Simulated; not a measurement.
The neptunium ion Np52+, 41 electrons, occupied as [Kr] 4d5.

Method: scalar-relativistic Kohn-Sham, r2SCAN, spin-polarised, spherical densities, finite nucleus; open shells are filled with parallel spins first (spin-orbit coupling, left out, can overturn this in heavy ions); meta-GGA in the generalised Kohn-Sham scheme; Fermi nuclear charge, rms radius 5.7436 fm; computed with a radial shooting solver on a logarithmic mesh with Libxc functionals.

Energy parts (eV):
total: -728651.16
kinetic: 869032.52
electron-nucleus: -1732254.29
Hartree: 144674.35
exchange-correlation: -10103.74

Orbitals (lengths in bohr, moments of r in powers of bohr):
| orbital | occ. | eigenvalue (eV) | <r> |
|---|---|---|---|
| 1s up | 1 | -121856.0 | 0.01344 |
| 1s down | 1 | -121856.0 | 0.01344 |
| 2s up | 1 | -25109.57 | 0.05637 |
| 2s down | 1 | -25098.22 | 0.05636 |
| 2p up | 3 | -21256.45 | 0.05266 |
| 2p down | 3 | -21246.89 | 0.05265 |
| 3s up | 1 | -8312.438 | 0.1440 |
| 3s down | 1 | -8309.641 | 0.1440 |
| 3p up | 3 | -7234.552 | 0.1479 |
| 3p down | 3 | -7230.855 | 0.1478 |
| 3d up | 5 | -6336.024 | 0.1342 |
| 3d down | 5 | -6327.836 | 0.1342 |
| 4s up | 1 | -3801.959 | 0.2917 |
| 4s down | 1 | -3776.732 | 0.2919 |
| 4p up | 3 | -3409.541 | 0.3061 |
| 4p down | 3 | -3384.858 | 0.3066 |
| 4d up | 5 | -3049.772 | 0.3047 |
| 4d down | 0 | -3024.666 | 0.3050 |

The highest occupied level is 4d up at -3049.8 eV. Summed over all electrons, <r^2> = 1.797 bohr^2, which gives a Langevin (diamagnetic) susceptibility term of -1.42 x 10^-6 cm^3/mol. For comparison, the ionisation energy in NIST's Atomic Spectra Database is 3041 eV (theoretical). In exact Kohn-Sham theory the highest level is minus the ionisation energy; the functional's error, spin-orbit coupling or QED terms that a run lacks, the filling of open shells and the uncertainty of a tabulated value can all part the two. Spin moment in Bohr magnetons: 5. The density falls to 0.001 e/bohr^3 at r = 0.84 bohr. The spin density at the nucleus is -113.7 e/bohr^3 (1s -11.3, 2s -280.4, 3s 105.8, 4s 72.3). The electron density at the nucleus is 7.463e+06 e/bohr^3 (large components only).

The calculation behind this needed 0.21 s of wall time on one thread (processor not recorded).
